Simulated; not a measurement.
Gas-phase electronic energies from the program, PBE0-D4/def2-TZVP geometries. CBS: MP2 limit from def2 TZ/QZ plus the TZ coupled-cluster correction, frozen cores. This one scheme is used for every species. DFT in def2-TZVPP. def2 core potentials past Kr. For Sb outer-core shells are correlated without core-valence functions, which leaves a few kJ/mol of doubt a bond. One conformer a species, not always the lowest.

`[CH3][SbH][CH2]S` + NH₃ → `[CH3][SbH][CH2]N` + H₂S  (substitution at a C–S bond)

```csv
species,r2SCAN energy (Eh)
`[CH3][SbH][CH2]S`,-718.91320
NH₃,-56.54856
`[CH3][SbH][CH2]N`,-376.07599
H₂S,-399.37417
```

(1) Work out ΔE.

Largest T1 diagnostic among the species: 0.012.

## Answers

(1) ΔE = (-376.07599) + (-399.37417) − (-718.91320) − (-56.54856) = 0.01160 Eh = +30.5 kJ/mol. CCSD(T)/CBS gives +37.3 kJ/mol.

In def2-TZVPP, CCSD(T) changes the Hartree–Fock value by +4.5 kJ/mol (the triples alone add +1.3 kJ/mol) and MP2 changes it by +11.3 kJ/mol. The D4 term adds +4.3 kJ/mol with B3LYP and +2.2 kJ/mol with PBE0; it sums over pairs of atoms, weighted by their polarisabilities, and B3LYP, whose exchange is more repulsive, gets the larger term.

B3LYP here is the variant with VWN-RPA as its local correlation; programs differ in this.

Wall-clock times of runs on species here (3 to 12 atoms): PBE0-D4/def2-TZVPP single point (4 runs), 0.25 to 3.3 s each; CCSD(T)/def2-TZVPP single point (4 runs), 0.3 s to 4.7 min each. They ran on 2 to 4 threads of various AMD EPYC and Arm Neoverse processors (where recorded). Some hosts were shared, so the times are rough. The program was a development build.
